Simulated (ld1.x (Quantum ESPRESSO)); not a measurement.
**PBEsol PAW dataset for Bk, fully relativistic all-electron reference.**

The input file (ld1.x (Quantum ESPRESSO) 7.5):

```
&input
   title='Bk', zed=97., rel=2, dft='PBESOL', iswitch=3,
   config='[Rn] 5f9 6d0 7s2 7p0', rel_dist='average',
   nld=7, rlderiv=4.45, eminld=-6.0, emaxld=5.0, deld=0.02
 /
 &inputp
   pseudotype=3, lpaw=.true., tm=.true., lloc=-1, rcloc=1.35,
   nlcc=.true., new_core_ps=.true.,
   which_augfun='BESSEL', rmatch_augfun=1.30,
   file_pseudopw='Bk.UPF', file_wfcaegen='ae.wfc', file_wfcncgen='nc.wfc', file_beta='beta', file_chi='chi', file_wfcusgen='us.wfc'
 /
8
6S  1  0   2.00   0.00  1.90  2.10  0.0
7S  2  0   2.00   0.00  1.90  2.10  0.0
6P  2  1   6.00   0.00  2.25  2.75  0.0
7P  3  1   0.00   0.00  2.25  2.75  0.0
6D  3  2   0.00   0.00  3.40  4.10  0.0
6D  3  2   0.00   2.40  3.40  4.10  0.0
5F  4  3   9.00   0.00  1.50  1.75  0.0
5F  4  3   0.00   0.75  1.50  1.75  0.0
 &test
   configts(1)='5f9 6s2 6p6 6d0 7s2 7p0'
 /
```

Command:

```bash
ld1.x < Bk.in > Bk.out
```

Resulting log (shortened: banner, matrices, multipoles, cross overlaps and the repeated all-electron block are left out):

```
Program LD1 v.7.5
 classical turning point too close to mesh           7           0          -1
 classical turning point too close to mesh           7           1           1
 classical turning point too close to mesh           7           1          -2
 classical turning point too close to mesh           5           3           3
 classical turning point too close to mesh           5           3          -4
 classical turning point too close to mesh           6           2           2
 classical turning point too close to mesh           6           2          -3
 classical turning point too close to mesh           7           1          -2
 classical turning point too close to mesh           7           1           1
 classical turning point too close to mesh           6           2          -3
 state nlj           6           2   2.5000000000000000       not converged
     --------------------------- All-electron run ----------------------------

     Bk
     dirac relativistic calculation

     atomic number is 97.00
     dft =PBESOL   lsd =0 sic =0 latt =0  beta=0.20 tr2=1.0E-14
     Exchange-correlation= PBESOL
                           (   1   4  10   8   0   0   0)
     mesh =1295 r(mesh) =  99.51307 a.u. xmin = -7.00 dx = 0.01250
     1 Ry =  13.60569312 eV, c = 137.03599908

     n l j   nl                  e(Ry)          e(Ha)          e(eV)
     Spin orbit split results
     1 0 0.5 1S 1( 2.00)     -9699.5065     -4849.7532   -131968.5086
     2 0 0.5 2S 1( 2.00)     -1848.6621      -924.3311    -25152.3296
     2 1 0.5 2P 1( 2.00)     -1784.8584      -892.4292    -24284.2361
     2 1 1.5 2P 1( 4.00)     -1417.3660      -708.6830    -19284.2464
     3 0 0.5 3S 1( 2.00)      -474.3617      -237.1808     -6454.0193
     3 1 0.5 3P 1( 2.00)      -445.4997      -222.7499     -6061.3324
     3 1 1.5 3P 1( 4.00)      -359.6383      -179.8192     -4893.1289
     4 0 0.5 4S 1( 2.00)      -124.4456       -62.2228     -1693.1685
     4 1 0.5 4P 1( 2.00)      -111.2731       -55.6366     -1513.9483
     4 1 1.5 4P 1( 4.00)       -88.2860       -44.1430     -1201.1919
     3 2 1.5 3D 1( 4.00)      -315.1866      -157.5933     -4288.3328
     3 2 2.5 3D 1( 6.00)      -298.3365      -149.1682     -4059.0747
     5 0 0.5 5S 1( 2.00)       -28.2033       -14.1016      -383.7250
     5 1 0.5 5P 1( 2.00)       -22.8920       -11.4460      -311.4621
     5 1 1.5 5P 1( 4.00)       -17.0972        -8.5486      -232.6191
     4 2 1.5 4D 1( 4.00)       -67.7107       -33.8554      -921.2515
     4 2 2.5 4D 1( 6.00)       -63.5710       -31.7855      -864.9271
     6 0 0.5 6S 1( 2.00)        -3.9861        -1.9931       -54.2339
     5 2 1.5 5D 1( 4.00)        -9.3906        -4.6953      -127.7660
     5 2 2.5 5D 1( 6.00)        -8.5298        -4.2649      -116.0543
     4 3 2.5 4F 1( 6.00)       -36.4606       -18.2303      -496.0719
     4 3 3.5 4F 1( 8.00)       -35.3342       -17.6671      -480.7463
     6 1 0.5 6P 1( 2.00)        -2.4370        -1.2185       -33.1566
     6 1 1.5 6P 1( 4.00)        -1.5445        -0.7723       -21.0144
     5 3 2.5 5F 1( 3.86)        -0.3171        -0.1585        -4.3138
     5 3 3.5 5F 1( 5.14)        -0.2102        -0.1051        -2.8605
     6 2 1.5 6D 1( 0.00)        -0.0888        -0.0444        -1.2081
     6 2 2.5 6D 1( 0.00)        -0.0586        -0.0293        -0.7977
     7 0 0.5 7S 1( 2.00)        -0.2930        -0.1465        -3.9865
     7 1 0.5 7P 1( 0.00)        -0.0961        -0.0480        -1.3073
     7 1 1.5 7P 1( 0.00)        -0.0545        -0.0272        -0.7413
     Averaged results
     1 0     1S 1( 2.00)     -9699.5065     -4849.7532   -131968.5086
     2 0     2S 1( 2.00)     -1848.6621      -924.3311    -25152.3296
     2 1     2P 1( 6.00)     -1539.8635      -769.9317    -20950.9096
     3 0     3S 1( 2.00)      -474.3617      -237.1808     -6454.0193
     3 1     3P 1( 6.00)      -388.2588      -194.1294     -5282.5301
     4 0     4S 1( 2.00)      -124.4456       -62.2228     -1693.1685
     4 1     4P 1( 6.00)       -95.9484       -47.9742     -1305.4440
     3 2     3D 1(10.00)      -305.0766      -152.5383     -4150.7779
     5 0     5S 1( 2.00)       -28.2033       -14.1016      -383.7250
     5 1     5P 1( 6.00)       -19.0288        -9.5144      -258.9001
     4 2     4D 1(10.00)       -65.2269       -32.6134      -887.4569
     6 0     6S 1( 2.00)        -3.9861        -1.9931       -54.2339
     5 2     5D 1(10.00)        -8.8742        -4.4371      -120.7390
     4 3     4F 1(14.00)       -35.8170       -17.9085      -487.3144
     6 1     6P 1( 6.00)        -1.8420        -0.9210       -25.0618
     5 3     5F 1( 9.00)        -0.2560        -0.1280        -3.4833
     6 2     6D 1( 0.00)        -0.0707        -0.0353        -0.9619
     7 0     7S 1( 2.00)        -0.2930        -0.1465        -3.9865
     7 1     7P 1( 0.00)        -0.0684        -0.0342        -0.9300

     final scf error:  3.2E-15 reached in  37 iterations

     Etot =  -64442.906666 Ry,  -32221.453333 Ha, -876790.412056 eV

     Ekin =   81719.995186 Ry,   40859.997593 Ha, 1111857.176512 eV
     Encl = -168969.909499 Ry,  -84484.954750 Ha,-2298952.735667 eV
     Eh   =   23849.993871 Ry,   11924.996936 Ha,  324495.697597 eV
     Exc  =   -1042.986224 Ry,    -521.493112 Ha,  -14190.550499 eV

     normalization and overlap integrals

     s(1S/1S) =  1.000000  <r> =   0.0126  <r2> =    0.0002  r(max) =   0.0074
     s(2S/2S) =  1.000000  <r> =   0.0519  <r2> =    0.0033  r(max) =   0.0445
     s(2P/2P) =  1.000000  <r> =   0.0418  <r2> =    0.0022  r(max) =   0.0322
     s(2P/2P) =  1.000000  <r> =   0.0527  <r2> =    0.0034  r(max) =   0.0408
     s(3S/3S) =  1.000000  <r> =   0.1356  <r2> =    0.0212  r(max) =   0.1256
     s(3P/3P) =  1.000000  <r> =   0.1271  <r2> =    0.0190  r(max) =   0.1165
     s(3P/3P) =  1.000000  <r> =   0.1467  <r2> =    0.0250  r(max) =   0.1354
     s(4S/4S) =  1.000000  <r> =   0.2934  <r2> =    0.0974  r(max) =   0.2795
     s(4P/4P) =  1.000000  <r> =   0.2909  <r2> =    0.0965  r(max) =   0.2760
     s(4P/4P) =  1.000000  <r> =   0.3289  <r2> =    0.1229  r(max) =   0.3128
     s(3D/3D) =  1.000000  <r> =   0.1261  <r2> =    0.0187  r(max) =   0.1041
     s(3D/3D) =  1.000000  <r> =   0.1318  <r2> =    0.0202  r(max) =   0.1095
     s(5S/5S) =  1.000000  <r> =   0.6012  <r2> =    0.4044  r(max) =   0.5771
     s(5P/5P) =  1.000000  <r> =   0.6217  <r2> =    0.4343  r(max) =   0.5917
     s(5P/5P) =  1.000000  <r> =   0.7023  <r2> =    0.5538  r(max) =   0.6622
     s(4D/4D) =  1.000000  <r> =   0.3235  <r2> =    0.1205  r(max) =   0.3013
     s(4D/4D) =  1.000000  <r> =   0.3345  <r2> =    0.1287  r(max) =   0.3089
     s(6S/6S) =  1.000000  <r> =   1.3308  <r2> =    1.9815  r(max) =   1.2066
     s(5D/5D) =  1.000000  <r> =   0.7742  <r2> =    0.6810  r(max) =   0.7049
     s(5D/5D) =  1.000000  <r> =   0.8022  <r2> =    0.7312  r(max) =   0.7318
     s(4F/4F) =  1.000000  <r> =   0.3190  <r2> =    0.1186  r(max) =   0.2593
     s(4F/4F) =  1.000000  <r> =   0.3243  <r2> =    0.1224  r(max) =   0.2659
     s(6P/6P) =  1.000000  <r> =   1.4909  <r2> =    2.5071  r(max) =   1.3169
     s(6P/6P) =  1.000000  <r> =   1.7691  <r2> =    3.5453  r(max) =   1.5300
     s(5F/5F) =  1.000000  <r> =   1.2270  <r2> =    1.9075  r(max) =   0.8939
     s(5F/5F) =  1.000000  <r> =   1.2848  <r2> =    2.1321  r(max) =   0.9051
     s(6D/6D) =  1.000000  <r> =   3.5387  <r2> =   15.8144  r(max) =   2.3113
     s(6D/6D) =  1.000000  <r> =   3.9961  <r2> =   20.4123  r(max) =   2.5226
     s(7S/7S) =  1.000000  <r> =   3.9587  <r2> =   17.8255  r(max) =   3.3211
     s(7P/7P) =  1.000000  <r> =   5.4537  <r2> =   34.5131  r(max) =   4.3723
     s(7P/7P) =  1.000000  <r> =   6.6631  <r2> =   51.7298  r(max) =   5.2740

     ------------------------ End of All-electron run ------------------------

     --------------------- Generating PAW atomic setup --------------------

      Generating local potential from pseudized AE potential:
      Matching radius rcloc =   1.3500

      Local pseudo, rcloc= 1.350 Estimated cut-off energy=    13.84 Ry

      Computing core charge for nlcc:

       r > 0.91 : true rho core
      Core charge pseudized with two Bessel functions
      Integrated core pseudo-charge :  30.57

     Fully relativistic calculation: |psi|^2

     Wfc 6S LC norm =  0.99964051 SC norm =  0.00035948 missing  0.00000000
     Speed at rcutus      0.558 a.u.,  v/c =  0.004073,  (v/c)^2 = -0.00001659

     Wfc 7S LC norm =  0.99996466 SC norm =  0.00003449 missing  0.00000084
     Speed at rcutus      0.429 a.u.,  v/c =  0.003131,  (v/c)^2 =  0.00000980

     Wfc 6P LC norm =  0.99971602 SC norm =  0.00028398 missing  0.00000000
     Speed at rcutus      0.289 a.u.,  v/c =  0.002110,  (v/c)^2 = -0.00000445

     Wfc 6P LC norm =  0.99980006 SC norm =  0.00019993 missing  0.00000001
     Speed at rcutus      0.273 a.u.,  v/c =  0.001993,  (v/c)^2 = -0.00000397

     Wfc 7P LC norm =  0.99998301 SC norm =  0.00001692 missing  0.00000007
     Speed at rcutus      0.293 a.u.,  v/c =  0.002138,  (v/c)^2 =  0.00000457

     Wfc 7P LC norm =  0.99998848 SC norm =  0.00001001 missing  0.00000151
     Speed at rcutus      0.145 a.u.,  v/c =  0.001061,  (v/c)^2 =  0.00000113

     Wfc 6D LC norm =  0.99994848 SC norm =  0.00005151 missing  0.00000001
     Speed at rcutus      0.249 a.u.,  v/c =  0.001816,  (v/c)^2 =  0.00000330

     Wfc 6D LC norm =  0.99995970 SC norm =  0.00003869 missing  0.00000161
     Speed at rcutus      0.267 a.u.,  v/c =  0.001948,  (v/c)^2 =  0.00000380

     Wfc 5F LC norm =  0.99957232 SC norm =  0.00042768 missing  0.00000000
     Speed at rcutus      0.961 a.u.,  v/c =  0.007012,  (v/c)^2 =  0.00004916

     Wfc 5F LC norm =  0.99959838 SC norm =  0.00040158 missing  0.00000004
     Speed at rcutus      1.007 a.u.,  v/c =  0.007348,  (v/c)^2 =  0.00005399
      Wfc-us  6S rcutus= 2.118  Estimated cut-off energy=    12.40 Ry
      Wfc-us  7S rcutus= 2.118  Estimated cut-off energy=    24.73 Ry
      Wfc-us  6P rcutus= 2.719  Estimated cut-off energy=    11.95 Ry
      Wfc-us  6P rcutus= 2.719  Estimated cut-off energy=    11.52 Ry
      Wfc-us  7P rcutus= 2.719  Estimated cut-off energy=    22.26 Ry
      Wfc-us  7P rcutus= 2.719  Estimated cut-off energy=    21.03 Ry
      Wfc-us  6D rcutus= 4.056  Estimated cut-off energy=     6.99 Ry
      Wfc-us  6D rcutus= 4.056  Estimated cut-off energy=     6.93 Ry
      Wfc-us  6D rcutus= 4.056  Estimated cut-off energy=     8.97 Ry
      Wfc-us  6D rcutus= 4.056  Estimated cut-off energy=     8.70 Ry
      Wfc-us  5F rcutus= 1.734  Estimated cut-off energy=    53.09 Ry
      Wfc-us  5F rcutus= 1.734  Estimated cut-off energy=    52.93 Ry
      Wfc-us  5F rcutus= 1.734  Estimated cut-off energy=    73.62 Ry
      Wfc-us  5F rcutus= 1.734  Estimated cut-off energy=    68.25 Ry

     Required augmentation: BESSEL   radius:    1.300000
     Suggested rho cutoff for augmentation:  91.40 Ry

     Estimated PAW energy =-1229.453339 Ryd

     ------------------- End of pseudopotential generation -------------------

 classical turning point too close to mesh           7           0          -1
 classical turning point too close to mesh           7           1           1
 classical turning point too close to mesh           7           1          -2
 classical turning point too close to mesh           5           3           3
 classical turning point too close to mesh           5           3          -4
 classical turning point too close to mesh           6           2           2
 classical turning point too close to mesh           6           2          -3
 classical turning point too close to mesh           7           1          -2
 classical turning point too close to mesh           7           1           1
 classical turning point too close to mesh           6           2          -3
 state nlj           6           2   2.5000000000000000       not converged
     Computing logarithmic derivative in   4.45514
     Computing logarithmic derivative in   4.45514
     Computing the partial wave expansion
     R is outside the sphere for l=    0 j= 0.50
     R is outside the sphere for l=    0 j= 0.50
     R is outside the sphere for l=    1 j= 0.50
     R is outside the sphere for l=    1 j= 0.50
     R is outside the sphere for l=    1 j= 1.50
     R is outside the sphere for l=    1 j= 1.50
     R is outside the sphere for l=    2 j= 1.50
     R is outside the sphere for l=    2 j= 1.50
     R is outside the sphere for l=    2 j= 2.50
     R is outside the sphere for l=    2 j= 2.50
     R is outside the sphere for l=    3 j= 2.50
     R is outside the sphere for l=    3 j= 2.50
     R is outside the sphere for l=    3 j= 3.50
     R is outside the sphere for l=    3 j= 3.50

     ---------------------- Testing the pseudopotential ----------------------

     Bk
     dirac relativistic calculation

     atomic number is 97.00   valence charge is 19.00
     dft = SLA  PW   PSX  PSC   lsd =0 sic =0 latt =0  beta=0.20 tr2=1.0E-14
     mesh =1295 r(mesh) =  99.51307 xmin = -7.00 dx = 0.01250

     n l  j  nl             e AE (Ry)       e PS (Ry)    De AE-PS (Ry)
     4 3 2.5 5F   1( 3.86)       -0.31706       -0.31706        0.00000
     4 3 3.5 5F   1( 5.14)       -0.21024       -0.21025        0.00001
     1 0 0.5 6S   1( 2.00)       -3.98612       -3.98612        0.00000
     2 1 0.5 6P   1( 2.00)       -2.43697       -2.43697        0.00000
     2 1 1.5 6P   1( 4.00)       -1.54453       -1.54453        0.00000
     3 2 1.5 6D   1( 0.00)       -0.08880       -0.08880        0.00000
     3 2 2.5 6D   1( 0.00)       -0.05863       -0.05863        0.00000
     2 0 0.5 7S   1( 2.00)       -0.29300       -0.29300       -0.00000
     3 1 0.5 7P   1( 0.00)       -0.09609       -0.09609       -0.00000
     3 1 1.5 7P   1( 0.00)       -0.05449       -0.05449        0.00000

     eps = 2.9E-16  iter =  6

     Etot =  -64442.906666 Ry,  -32221.453333 Ha, -876790.412056 eV
     Etotps = -1229.453339 Ry,    -614.726670 Ha,  -16727.564846 eV

     Ekin =     465.771995 Ry,     232.885997 Ha,    6337.150828 eV
     Encl =    -858.465397 Ry,    -429.232698 Ha,  -11680.016744 eV
     Ehrt =     206.226273 Ry,     103.113137 Ha,    2805.851389 eV
     Ecxc =   -1042.986211 Ry,    -521.493106 Ha,  -14190.550319 eV
     (Ecc =    -102.878528 Ry,     -51.439264 Ha,   -1399.733686 eV)

     ---------------------- End of pseudopotential test ----------------------
```

Generation and configuration tests took about 6.2 s on one core of a shared server CPU.
